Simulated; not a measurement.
Sr4+, configuration [Ar] 3d10 4s2 4p4.

All-electron calculation, scalar-relativistic Kohn-Sham, PW91, spin-unpolarised, spherical densities, point nucleus. Program: a radial shooting solver on a logarithmic mesh with Libxc functionals.

Energy parts (eV):
| part | energy |
|---|---|
| total | -86417.288 |
| kinetic | 88623.553 |
| electron-nucleus | -206513.296 |
| Hartree | 34305.970 |
| exchange-correlation | -2833.514 |

Orbitals (lengths in bohr, moments of r in powers of bohr; r(90%) holds 90 % of the orbital's charge):
1s: occ. 2; eigenvalue (eV) -15989.16; r(90%) 0.0701; <r^4> 0.00001102
2s: occ. 2; eigenvalue (eV) -2206.913; r(90%) 0.267; <r^4> 0.002121
2p: occ. 6; eigenvalue (eV) -1966.708; r(90%) 0.245; <r^4> 0.001527
3s: occ. 2; eigenvalue (eV) -381.5583; r(90%) 0.729; <r^4> 0.1207
3p: occ. 6; eigenvalue (eV) -303.9897; r(90%) 0.756; <r^4> 0.1389
3d: occ. 10; eigenvalue (eV) -175.8388; r(90%) 0.804; <r^4> 0.1822
4s: occ. 2; eigenvalue (eV) -84.2440; r(90%) 1.88; <r^4> 5.375
4p: occ. 4; eigenvalue (eV) -64.7156; r(90%) 2.12; <r^4> 8.544
4d: occ. 0; eigenvalue (eV) -37.1474; r(90%) 2.85; <r^4> 27.06
5s: occ. 0; eigenvalue (eV) -31.4121; r(90%) 4.01; <r^4> 114.4
5p: occ. 0; eigenvalue (eV) -25.6696; r(90%) 4.51; <r^4> 181.2

The highest occupied level is 4p at -64.716 eV. Summed over all electrons, <r^2> = 18.78 bohr^2, which gives a Langevin (diamagnetic) susceptibility term of -14.9 x 10^-6 cm^3/mol. For comparison, the ionisation energy in NIST's Atomic Spectra Database is 71 eV (semi-empirical). In exact Kohn-Sham theory the highest level is minus the ionisation energy, but local and semilocal functionals leave it too shallow, through self-interaction and a potential that decays too fast; potentials with the right tail come closer.

Beside tabulated values, note that spin-unpolarised runs miss the spin-polarisation part of the exchange energy of open shells.

Time and hardware: the calculation behind this needed 0.13 s on one thread (processor not recorded).
